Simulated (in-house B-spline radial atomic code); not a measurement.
Successive ionisation energies of seaborgium; each step leads to the configuration of the next row (after the last: [Rn] 5f7). Dirac energy differences include first-order Breit, QED and recoil terms. NIST's values go from ground level to ground level; the uncertainty of those that are theory runs from under 0.1 % in few-electron ions to several per cent in heavy many-electron ones. Computed with an all-electron radial atomic-structure program (B-spline basis): Dirac-Hartree-Fock, average of the configuration, finite nuclei.

```
  ion  configuration  ionisation energy (eV)  tabulated value (eV)    tabulated kind  computed minus tabulated (eV)  highest orbital  largest mean radius (bohr)
 Sg8+      [Rn] 5f12                  152.64                   152  tabulated theory                           0.64            6p3/2                      1.3065
 Sg9+      [Rn] 5f11                  176.77                   170  tabulated theory                           6.77            6p3/2                      1.2776
Sg10+      [Rn] 5f10                  201.66                   200  tabulated theory                           1.66            6p3/2                      1.2509
Sg11+       [Rn] 5f9                  227.30                   224  tabulated theory                           3.30            6p3/2                       1.226
Sg12+       [Rn] 5f8                  253.64                   251  tabulated theory                           2.64            6p3/2                      1.2028
```

Where a p, d or f electron is removed, the computed value is a mean over both j, so it misses the tabulated one by a part of the spin-orbit splitting; averaging over terms and missing correlation add to the gap, relatively most at low charge.

Time and hardware: 6 timed runs behind this took 1.2 to 1.9 s of wall time each (median 1.8 s), on one thread (processor not recorded).
